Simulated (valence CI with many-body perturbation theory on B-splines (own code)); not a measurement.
The numbers below are computed, except where a source is named.
**Bk74+: what the settings do**

Level of theory: relativistic CI+MBPT: five valence electrons over a frozen Dirac-Fock core [Ar], radial functions for each j: 6 s, 6 p, 5 d, 5 f, 1 g, with the one-electron correlation potential Σ1 (screened to all orders), the two-electron term Σ2, the three-electron term Σ3, Breit, model QED; selected single and double excitations, second order for the rest, scaled by the run's own slope (own B-spline code, finite nucleus).

The last digits are not significant, and no measured levels were compared; by estimate large intervals hold to a few tenths of a per cent, small ones and those within an open d or f shell to about a per cent. The list stops below the first excitations out of the core. Only levels of the ground parity were solved; by the run's estimate the other parity begins above the list, which can be wrong where configurations are misplaced.

The reference run has the lowest level (3d3/2^4 3d5/2) J=5/2 and an ionisation energy of 9421.44 eV. Its largest variational space holds 10000 state functions.

Levels are named by their leading jj configuration (3d3/2^4 stands for four electrons in 3d with j = 3/2), which in mixed levels can hold well under half, so a name can repeat and another be missing. Letters in brackets count levels of one name in rising energy.

Changed runs:
A. highest l with Σ1, explicit Σ2 and valence Breit (higher l get mean screening factors) 3 → 0
B. scale of Σ1 1 → 1.1
C. logarithmic knot step 0.27 → 0.2
D. start configuration 3d5 → 4d5 (bad on purpose)

Excitation energies of the reference run in cm⁻¹, and shifts in cm⁻¹:

```csv
Level,Reference,A,B,C
(3d3/2^3 3d5/2^2) J=5/2 [a],1916340,-15861,+492,+1.3
(3d3/2^3 3d5/2^2) J=11/2,2031520,+29423,+491,+1.3
(3d3/2^3 3d5/2^2) J=7/2 [a],2032800,+1383,+493,+1.3
(3d3/2^3 3d5/2^2) J=3/2 [a],2066890,-15783,+496,+1.3
(3d3/2^3 3d5/2^2) J=9/2,2111260,+14206,+495,+1.3
(3d3/2^3 3d5/2^2) J=5/2 [b],2166650,+3966,+498,+1.3
(3d3/2^3 3d5/2^2) J=7/2 [b],2210790,+5396,+499,+1.3
(3d3/2^3 3d5/2^2) J=1/2,2238240,-8059,+505,+1.3
(3d3/2^3 3d5/2^2) J=3/2 [b],2447900,-14180,+510,+1.3
Ionisation energy (eV),9421.44,+3.34,+0.22,+0.0013
```

Run D: It gave no result: the start configuration must fill the lowest shells above the core. The program said: "4d is not the lowest shell of its kind above the core".

Timing: 4 of the runs behind this took 9 to 18 s of wall time each, on one thread of Intel Xeon 6975P-C (Granite Rapids). The hosts were shared, so the times are rough.
